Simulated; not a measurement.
Correlation energies from several functionals, in hartree. Species: Cs4+ [Kr] 4d10 5s2 5p3; C2+ [He] 2s2; Hg+ [Xe] 4f14 5d10 6s1. Calculated with a radial shooting solver on a logarithmic mesh with Libxc functionals: non-relativistic Kohn-Sham, PBE, spin-polarised, spherical densities, point nucleus. Every spin shell is full or empty, so the densities are truly spherical. Functionals are evaluated on that one density, not self-consistently.

[
 {"functional": "PW92", "Cs4+": "-5.0575", "C2+": "-0.27400", "Hg+": "-8.2787"},
 {"functional": "PZ", "Cs4+": "-5.0545", "C2+": "-0.27374", "Hg+": "-8.2848"},
 {"functional": "Chachiyo", "Cs4+": "-4.9929", "C2+": "-0.26815", "Hg+": "-8.1880"},
 {"functional": "LYP", "Cs4+": "-2.6444", "C2+": "-0.11461", "Hg+": "-4.3125"},
 {"functional": "P86", "Cs4+": "-3.1892", "C2+": "-0.10780", "Hg+": "-5.4754"},
 {"functional": "PW91", "Cs4+": "-3.0426", "C2+": "-0.10874", "Hg+": "-5.2314"},
 {"functional": "AM05", "Cs4+": "-4.7222", "C2+": "-0.24033", "Hg+": "-7.8032"},
 {"functional": "OP (B88)", "Cs4+": "-2.5666", "C2+": "-0.12166", "Hg+": "-4.2309"},
 {"functional": "SCAN", "Cs4+": "-2.8063", "C2+": "-0.096257", "Hg+": "-4.9089"},
 {"functional": "r2SCAN", "Cs4+": "-2.8241", "C2+": "-0.096550", "Hg+": "-4.9228"},
 {"functional": "Tao-Mo", "Cs4+": "-2.7182", "C2+": "-0.074511", "Hg+": "-4.7689"}
]

Run times: 3 timed runs behind this took 0.14 to 0.44 s of wall time each, on one thread (processor not recorded).
